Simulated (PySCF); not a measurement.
**Peak assignment**

Geometry (Å), atoms numbered from 1 in this order:
```xyz
24

In    0.007    0.027   -1.698
N     0.001   -0.031    0.718
C     0.993    0.534    1.408
C     1.014    0.555    2.799
C    -0.040   -0.037    3.490
C    -1.073   -0.628    2.766
C    -1.010   -0.601    1.376
H     1.800    0.978    0.818
H     1.845    1.027    3.326
H    -0.056   -0.040    4.583
H    -1.917   -1.106    3.265
H    -1.791   -1.057    0.761
C     2.185    0.077   -1.902
H     2.475   -0.123   -2.946
H     2.661   -0.695   -1.276
H     2.605    1.058   -1.629
C    -1.111    1.888   -1.934
H    -2.098    1.821   -1.450
H    -1.276    2.112   -3.000
H    -0.567    2.739   -1.493
C    -1.058   -1.866   -1.962
H    -2.129   -1.772   -1.719
H    -0.625   -2.660   -1.332
H    -0.990   -2.202   -3.009
```

[PySCF: structure optimised with PBE0-D3(BJ)/def2-SVP; NMR shieldings at KT2/pcSseg-1 (def2-TZVP on In)/GIAO; no solvent; single conformer; averaged over atoms made equivalent by symmetry, fast rotation or ring inversion; scalar relativity only through the core potential]

Chemical shifts δ = σref − σ; 13C, 1H against TMS, all at this level.

Task: Assign these signals to the numbered atoms. 13C{1H} NMR (computed): δ 143.3, 131.7, 120.2, -8.8.

Result: 
143.3 → C3/C7, carbon bonded to C, N, H
131.7 → C5, carbon bonded to 2 C, H
120.2 → C4/C6, carbon bonded to 2 C, H
-8.8 → C13/C17/C21, carbon bonded to In, 3 H

Task: Assign these signals to the numbered atoms. 1H NMR (300 MHz, computed): δ 8.40 (d, 2H), 7.51 (t, 1H), 7.11 (m, 2H), -0.22 (s, 9H).

Result: 
8.40 → H8/H12, hydrogen on a carbon bonded to C, N
7.51 → H10, hydrogen on a carbon bonded to 2 C
7.11 → H9/H11, hydrogen on a carbon bonded to 2 C
-0.22 → H14/H15/H16/H18/H19/H20/H22/H23/H24, hydrogen on a carbon bonded to In

In is described by an effective core potential, so it has no shielding of its own here; spin–orbit effects on the atoms bonded to it, which can be large, are absent, and the values of these neighbours are rough. Shifts are as computed, not scaled to solution data. Of 1309 compounds with measured shifts, 239 miss one by over three times the rms of a fit or turn the order of signals round; such compounds aren't used in these exercises. Multiplicities follow the n + 1 count of equivalent neighbours, as no J values were calculated; m marks all less simple cases, F and P coupling included.

Cost: the KT2/pcSseg-1 In:def2-TZVP NMR shielding run behind this (24 atoms in its input) took 1.7 min on one thread of Intel Xeon Platinum 8581C, with a peak memory of 1.4 GiB. The host was shared, so the time is rough.
